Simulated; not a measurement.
Consider the cleavage of the Ge–Si bond: `C[Si](F)(F)[GeH3]` + `CC#CO` → `CC#C[O][GeH3]` + `C[SiH](F)F`.

Gas-phase electronic energies from the program, PBE0-D4/def2-TZVP geometries. CBS: MP2 limit from def2 TZ/QZ plus the TZ coupled-cluster correction, frozen cores. Functionals use def2-TZVPP. For Ge outer-core shells are correlated without core-valence functions, which leaves a few kJ/mol of doubt a bond. Scalar relativity is left out up to krypton. Each species was taken in one conformer, which may not be the lowest.

| level | ΔE (kJ/mol) | difference from CCSD(T)/CBS |
| --- | --- | --- |
| PBE-D4 | -14.6 | 16.7 |
| PBE0-D4 | -18.6 | 12.7 |
| ωB97M-V | -30.6 | 0.7 |
| B2PLYP | -38.9 | -7.6 |
| PBE | -16.1 | 15.2 |
| r2SCAN | -28.1 | 3.2 |
| HF/def2-TZVPP | -56.0 | -24.7 |
| MP2/def2-TZVPP | -43.5 | -12.2 |
| SCS-MP2/def2-QZVPP | -46.5 | -15.2 |
| HF/CBS(def2) | -57.8 | -26.5 |
| CCSD(T)/CBS | -31.3 | 0 |

Largest T1 diagnostic among the species: 0.012.

In def2-TZVPP, CCSD(T) changes the Hartree–Fock value by +19.6 kJ/mol (the triples alone add +0.9 kJ/mol) and MP2 changes it by +12.6 kJ/mol. From PBE to PBE0 (25 % exact exchange), in def2-TZVPP and without D4, ΔE moves by −4.0 kJ/mol.

CCSD(T)/CBS has its own doubt, a few kJ/mol and more with outer-core shells, so smaller differences from it don't rank the levels.

Wall times of runs on species here (8 to 11 atoms): PBE-D4/def2-TZVPP single point (4 runs), 1.4 to 3.8 s each on 2 to 4 threads; PBE0-D4/def2-TZVP vibrational analysis (2 runs), 55 s to 2.1 min each on 2 threads. They ran on various AMD EPYC, Arm Neoverse and Intel Xeon processors. The hosts were shared, and the program was a development build.
